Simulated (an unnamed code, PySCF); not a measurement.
Isomers of CH7GeN: 1 is [NH2][GeH2][CH3], 2 is [NH](C)[GeH3]; one conformer of each (the lowest of an xTB search), B3LYP-D3(BJ)/def2-TZVP minima.
Isomer 1 (charge 0, multiplicity 1, Z-matrix in Å and degrees):
```
Ge
H 1 1.5410
H 1 1.5526 2 108.56
N 1 1.8584 2 105.74 3 -122.26
H 4 1.0120 1 113.92 2 50.36
H 4 1.0123 5 107.95 1 -127.53
C 1 1.9579 2 112.20 3 121.36
H 7 1.0892 1 109.70 2 58.14
H 7 1.0900 8 109.16 1 121.34
H 7 1.0904 8 108.77 9 118.17
```
Isomer 2 (charge 0, multiplicity 1):
```xyz
10

C     -1.4093     0.0905     0.0031
N     -0.2068    -0.7320    -0.0783
Ge     1.4375     0.1094     0.0206
H     -1.5540     0.7736    -0.8458
H     -1.3730     0.6974     0.9106
H     -2.2945    -0.5457     0.0770
H     -0.2596    -1.3934    -0.8412
H      1.5265     0.7562     1.4135
H      1.6226     1.2186    -1.0475
H      2.5106    -0.9745    -0.1677
```

No zero-point or thermal terms.

Correlated levels freeze the cores. Filled d and f shells under p-block atoms count as core. CBS(a, b) extrapolates the correlation energy as X⁻³ and adds the Hartree–Fock energy of set b. Rows in 6-31G* carry no dispersion term and start afresh at each structure (6-31G* with six Cartesian d functions); the Pople sets are all-electron and without relativity.

Codes used: unnamed code (Gaussian orbitals); PySCF for 6-31G* rows. Values without a source in brackets are computed.

Problem. Estimate the electronic energy of isomer 2 less that of isomer 1 that MP2/CBS(cc-pVTZ, cc-pVQZ) + ΔCCSD(T)/cc-pVTZ returns for this input.

Solution. 18.3 kcal/mol

Problem. Estimate the electronic energy of isomer 2 less that of isomer 1 that CCSD(T)/cc-pVDZ returns for this input.

Solution. 13.9 kcal/mol

Problem. Predict the electronic energy of isomer 2 less that of isomer 1 from M06-2X/6-31G*.

Solution. 14.5 kcal/mol

The unnamed code is a quantum-chemistry and plane-wave program.
